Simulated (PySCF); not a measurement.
Compounds:

A. `C[C@H]1OC(=O)C=CC1=O`
B. SMILES COC(=O)[C@@H]1[C@H]2C=CC[C@]21F
C. `CN(C)c1ccccp1`
D. `Cc1cn(C)cp1`

Spectrum 1. ¹³C{¹H} NMR (computed): δ 161.8 (CH), 154.3 (C), 131.5 (CH), 40.3 (CH3), 18.3 (CH3).

Spectrum 2. ¹³C{¹H} NMR (computed): δ 202.0 (C), 163.6 (C), 144.3 (CH), 143.2 (CH), 84.4 (CH), 26.3 (CH3).

Spectrum 3. ¹³C{¹H} NMR (computed): δ 175.0 (C), 141.5 (CH), 137.6 (CH), 92.1 (C), 52.4 (CH3), 45.5 (CH2), 41.0 (CH), 39.8 (CH).

Spectrum 4. ¹³C{¹H} NMR (computed): δ 181.3 (C), 162.9 (CH), 135.9 (CH), 127.1 (CH), 115.6 (CH), 44.3 (CH3).

- GFN2-xTB structure
- GIAO PBE0/pcSseg-1 shieldings
- code: PySCF 2.14
- relativity neglected, one conformer, no solvent, rapidly exchanging positions averaged

Referencing at the same level of theory: ¹³C (σref 186.93) vs TMS. Splittings of carbon signals by F and P are missing where no couplings were computed. Shifts are as computed. Against solution values, carbons near 30 ppm lie about +3 ppm off and those near 130 ppm about +5 ppm. Of 1211 compounds with measured shifts, 218 miss one by over three times the rms of a fit or turn the order of signals round; such compounds aren't used in these exercises.

Question: Match each spectrum to its structure.

Answer: 1–D, 2–A, 3–B, 4–C.

- Spectrum 1 (D): 5 ¹³C signals; δC 161.8 is an aromatic CH next to a ring nitrogen; δC 40.3 is a methyl carbon bonded to N.
- Spectrum 2 (A): 6 ¹³C signals; δC 202.0 is a ketone carbonyl carbon; δC 163.6 is an ester carbonyl carbon.
- Spectrum 3 (B): 8 ¹³C signals; δC 175.0 is an ester carbonyl carbon; δC 141.5 is an alkene CH.
- Spectrum 4 (C): 6 ¹³C signals; δC 181.3 is an aromatic carbon bearing nitrogen; δC 135.9 is an aromatic CH.

Cost: 4 timed runs behind this (PBE0/pcSseg-1 NMR shielding; inputs of 15 to 20 atoms) took 43 to 72 s of wall time each, on one thread of Arm Neoverse N1 or Arm Neoverse V2 (where recorded). Some hosts were shared with other jobs.
